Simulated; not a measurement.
Neutral einsteinium, configuration [Rn] 5f(up 5.5, down 5.5) 7s2 (fractional occupations, a model configuration).

Method: scalar-relativistic Kohn-Sham, r2SCAN, spin-polarised, spherical densities, finite nucleus; meta-GGA in the generalised Kohn-Sham scheme; Fermi nuclear charge, rms radius 5.85 fm (estimated from 0.836 A^(1/3) + 0.57 fm); computed with a radial shooting solver on a logarithmic mesh with Libxc functionals.

Energy parts (Ry):
part                        energy
total                  -67597.0717
kinetic                 82151.4913
electron-nucleus      -173572.8114
Hartree                 24904.6650
exchange-correlation    -1080.4166

Orbitals (lengths in bohr, moments of r in powers of bohr; r(max) is where P^2 peaks):
| orbital | occ. | eigenvalue (Ry) | r(max) | <r^4> |
|---|---|---|---|---|
| 1s | 2 | -10226.33 | 0.007063 | 1.313e-07 |
| 2s | 2 | -1970.856 | 0.04295 | 0.00001729 |
| 2p | 6 | -1591.380 | 0.03756 | 0.00001709 |
| 3s | 2 | -510.2287 | 0.1222 | 0.0006068 |
| 3p | 6 | -406.3506 | 0.1268 | 0.0007704 |
| 3d | 10 | -325.9600 | 0.1042 | 0.0006029 |
| 4s | 2 | -135.9956 | 0.2712 | 0.01180 |
| 4p | 6 | -102.0739 | 0.2933 | 0.01702 |
| 4d | 10 | -71.29064 | 0.2959 | 0.02101 |
| 4f | 14 | -40.00978 | 0.2541 | 0.02169 |
| 5s | 2 | -31.14219 | 0.5545 | 0.1969 |
| 5p | 6 | -20.36644 | 0.6193 | 0.3314 |
| 5d | 10 | -9.86474 | 0.6903 | 0.6437 |
| 5f | 11 | -0.34093 | 0.8453 | 7.503 |
| 6s | 2 | -4.36235 | 1.167 | 4.921 |
| 6p | 6 | -1.87182 | 1.420 | 14.06 |
| 7s | 2 | -0.30063 | 3.323 | 502.0 |

The highest occupied level is 7s at -4.090 eV. The electron density at the nucleus is 1.255e+07 e/bohr^3 (large components only). Summed over all electrons, <r^2> = 89.98 bohr^2, which gives a Langevin (diamagnetic) susceptibility term of -71.3 x 10^-6 cm^3/mol.

Run time: the calculation behind this took 0.36 s of wall time on one thread (processor not recorded).
